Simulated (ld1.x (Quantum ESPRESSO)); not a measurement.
# Building the TM semilocal potential for lanthanum (La) (Wu–Cohen, scalar-relativistic).

```json
{
  "Element": "lanthanum",
  "Generator": "ld1.x (Quantum ESPRESSO) 7.5",
  "Type": "norm-conserving Troullier–Martins (semilocal form)",
  "Functional": "Wu–Cohen",
  "Relativity": "scalar-relativistic",
  "Frozen core": "[Kr] 4d10 5s2",
  "Valence charge": "9",
  "Reference configuration": "4f0 5p6 5d1 6s2 6p0",
  "Partial waves": "5p (bound): rc 1.85 bohr; 5d (bound): rc 2.25 bohr; 4f (bound, empty): rc 1.65 bohr; 6s (bound): rc 3.80 bohr",
  "Local potential": "the s channel",
  "Core correction": "a·sin(br)/r model core inside 1.35 bohr"
}
```

All-electron outer shells of the reference configuration (Wu–Cohen, scalar-relativistic, ld1.x):

```
shell  level (eV)  outermost node (bohr)  outermost maximum (bohr)
   4d     -103.79                   0.32                      0.68
   5s      -38.94                   0.77                      1.41
   5p      -22.38                   0.83                      1.58
   4f       -4.38                      –                      0.75
   6s       -3.71                   1.86                      3.79
   5d       -3.10                   0.95                      2.21
   6p       -1.33                   2.21                      4.93
```

Calculated quality:

| Item | Value |
| --- | --- |
| Cutoffs needed | 45 Ry and 60 Ry (the cutoffs (Ry, on a coarse ladder) from which the occupation-weighted sum of valence levels, in a spherical-Bessel basis at the reference potential, stays within 10 and 1 mRy of its value at 400 Ry) The cutoffs count occupied waves only; the empty 4f level needs 110 Ry at the loose tolerance. |
| Ghost test | no extra level below or beside the all-electron valence levels (p, d, f, s tested); the semilocal form is local in each channel, so this says nothing of the separable form that plane-wave codes build from it (spherical-Bessel basis up to 400 Ry, 20 bohr box) |
| Configuration tests | 2 of 7 tests not solved or not reliable; not counted: 4f0 5p6 5d1 6s1 6p1 (solver errors, printed error -11.7 eV); 4f1 5p6 5d0 6s2 6p0 (solver errors, printed error -1517 eV) |

Generation and tests took about 3.2 s on one core of a shared server CPU.
